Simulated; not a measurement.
Consider the isomerisation: `COC(F)C(F)F` → `CC(F)OC(F)F`.

Computed with an electronic-structure code on PBE0-D4/def2-TZVP structures; ΔE is electronic, products minus reactants. CCSD(T)/CBS adds triple-zeta CCSD(T) − MP2 to the extrapolated MP2 energy (def2 sets, frozen cores). Functionals use def2-TZVPP. B3LYP here is the variant with VWN-RPA as its local correlation; programs differ in this. Each species was taken in one conformer, which may not be the lowest.

(1) Is it downhill or uphill in electronic energy at CCSD(T)/CBS, and by how much? (An estimate is asked.)

(2) What do these levels give: B3LYP-D4, ωB97X-V, ωB97M-V, r2SCAN, PBE0, B3LYP, HF/def2-TZVPP, CCSD/def2-TZVPP, HF/def2-QZVPP, MP2/def2-QZVPP, SCS-MP2/def2-QZVPP, HF/CBS(def2)? (An estimate is asked.)

Largest T1 diagnostic among the species: 0.012.

Results:

(1) Computed: Downhill: ΔE = -67.8 kJ/mol.

(2) The calculation gave: B3LYP-D4 -65.3, ωB97X-V -68.0, ωB97M-V -69.6, r2SCAN -71.7, PBE0 -69.2, B3LYP -64.9, HF/def2-TZVPP -67.4, CCSD/def2-TZVPP -68.0, HF/def2-QZVPP -67.1, MP2/def2-QZVPP -71.0, SCS-MP2/def2-QZVPP -67.1, HF/CBS(def2) -67.0 kJ/mol.

Wall times of runs on species here: CCSD(T)/def2-TZVPP single point (2 runs), 5.5 s to 5.7 min each. They ran on 2 to 8 threads of AMD EPYC 7R13 or Arm Neoverse V2, plus one NVIDIA H100 GPU for one of the runs. Shared hosts and GPUs; development build.
